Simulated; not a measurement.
Reaction (ligand exchange at a B–S bond): `BSC=C` + `CB(N)N` → `BNB(C)N` + `C=CS`

Isolated molecules relaxed with PBE0-D4/def2-TZVP; ΔE leaves out vibrations. CCSD(T)/CBS adds triple-zeta CCSD(T) − MP2 to the extrapolated MP2 energy (def2 sets, frozen cores). This one scheme is used for every species. DFT in def2-TZVPP. Each species was taken in one conformer, which may not be the lowest.

`BSC=C`:

Cartesian coordinates in Å:
```
B -0.140 0.425 -2.060
S -1.018 0.271 -0.548
C 0.203 -0.154 0.640
C -0.090 -0.362 1.915
H 1.038 0.245 -2.102
H -0.791 0.714 -3.015
H 1.214 -0.235 0.256
H -1.104 -0.281 2.292
H 0.688 -0.623 2.622
```

`CB(N)N`:

Cartesian coordinates in Å:
```
C -0.735 -1.133 -0.261
B 0.099 0.174 0.052
N -0.243 1.395 -0.576
N 1.200 0.109 0.941
H -0.744 -1.836 0.576
H -1.775 -0.915 -0.519
H -0.301 -1.663 -1.116
H 0.259 2.256 -0.453
H -1.019 1.470 -1.208
H 1.463 -0.742 1.401
H 1.796 0.886 1.162
```

`BNB(C)N`:

Cartesian coordinates in Å:
```
B 0.689 -1.102 1.775
N 0.541 -0.846 0.410
B -0.158 0.250 -0.256
C -0.173 0.294 -1.831
N -0.795 1.233 0.506
H 1.303 -2.063 2.142
H 0.199 -0.358 2.580
H 0.975 -1.509 -0.216
H -0.614 -0.621 -2.242
H -0.729 1.140 -2.239
H 0.847 0.347 -2.227
H -1.286 2.001 0.087
H -0.801 1.233 1.511
```

`C=CS`:

Z-matrix (Å, degrees):
```
C
C 1 1.327
H 1 1.082 2 120.2
H 1 1.084 2 122.3 3 -180.0
S 2 1.751 1 123.6 3 179.8
H 2 1.084 1 120.9 3 -0.0
H 5 1.340 2 96.7 1 179.1
```

CCSD(T)/CBS gives -0.25 eV.

Q: Another level gave -0.23 eV. Which?
A. r2SCAN0-D4/def2-TZVPP
B. CCSD/def2-TZVPP
C. revPBE/def2-TZVPP
D. HF/def2-TZVPP

A: A. r2SCAN0-D4 -0.23, CCSD/def2-TZVPP -0.28, revPBE -0.18, HF/def2-TZVPP -0.33 eV.

Largest T1 diagnostic among the species: 0.014.

In def2-TZVPP, CCSD(T) changes the Hartree–Fock value by +0.06 eV (the triples alone add +0.02 eV) and MP2 changes it by +0.10 eV. From BLYP to BHLYP (50 % exact exchange), in def2-TZVPP and without D4, ΔE moves by −0.04 eV. At CCSD(T), def2-SVP lies −0.13 eV from the extrapolated value and def2-TZVPP −0.02 eV.

CCSD(T)/CBS has its own doubt, a few kJ/mol and more with outer-core shells, so smaller differences from it don't rank the levels.

Wall-clock times of runs on species here (7 to 13 atoms): PBE0-D4/def2-TZVPP single point (4 runs), 0.75 to 4.5 s each; r2SCAN0-D4/def2-TZVPP single point (4 runs), 1.1 to 6.5 s each; PBE0-D4/def2-TZVP relaxation (4 runs), 4.5 to 66 s each; PBE0-D4/def2-TZVP vibrational analysis (4 runs), 20 s to 2.9 min each. They ran on 2 to 4 threads of various AMD EPYC, Arm Neoverse and Intel Xeon processors. The hosts were shared, so the times are rough. The program was a development build.
